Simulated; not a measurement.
Results of a calculation; reference values are marked as such.
Ac22+, 67 electrons, occupied as [Kr] 4d10 4f14 5s2 5p5.

Code: a radial shooting solver on a logarithmic mesh with Libxc functionals. Model: non-relativistic Kohn-Sham, LDA (Slater exchange, Perdew-Wang correlation), spin-unpolarised, spherical densities, point nucleus; relativity is left out, which matters for an element this heavy.

Energy parts (eV):
total: -640481.41
kinetic: 640320.18
electron-nucleus: -1485963.94
Hartree: 215583.84
exchange-correlation: -10421.49

Orbitals (lengths in bohr, moments of r in powers of bohr; <r^-3> diverges for s and p1/2; r(max) is where P^2 peaks; r(90%) holds 90 % of the orbital's charge):
orbital,occ.,eigenvalue (eV),<r^2>,<r^-3>,r(max),r(90%)
1s,2,-94205.14,0.0003862,-,0.01129,0.0302
2s,2,-16635.64,0.005944,-,0.06114,0.109
2p,6,-16096.52,0.004366,25350,0.04731,0.0968
3s,2,-4506.527,0.03599,-,0.1656,0.259
3p,6,-4244.256,0.03287,5701,0.1552,0.251
3d,10,-3753.632,0.02494,1034,0.1210,0.225
4s,2,-1467.938,0.1625,-,0.3621,0.541
4p,6,-1348.291,0.1634,1462,0.3589,0.547
4d,10,-1125.538,0.1628,242.8,0.3465,0.555
4f,14,-818.3239,0.1543,61.46,0.2952,0.561
5s,2,-650.0945,0.6144,-,0.7276,1.04
5p,5,-600.8711,0.6507,419.0,0.7452,1.07

The highest occupied level is 5p at -600.87 eV. For comparison, the ionisation energy in NIST's Atomic Spectra Database is 640 eV (theoretical). In exact Kohn-Sham theory the highest level is minus the ionisation energy, but local and semilocal functionals leave it too shallow, through self-interaction and a potential that decays too fast; potentials with the right tail come closer. Virial ratio -V/T = 2.00025.

Beside tabulated values, note that spin-unpolarised runs miss the spin-polarisation part of the exchange energy of open shells.

Run time: the run behind this needed 0.14 s of wall time on one thread (processor not recorded).
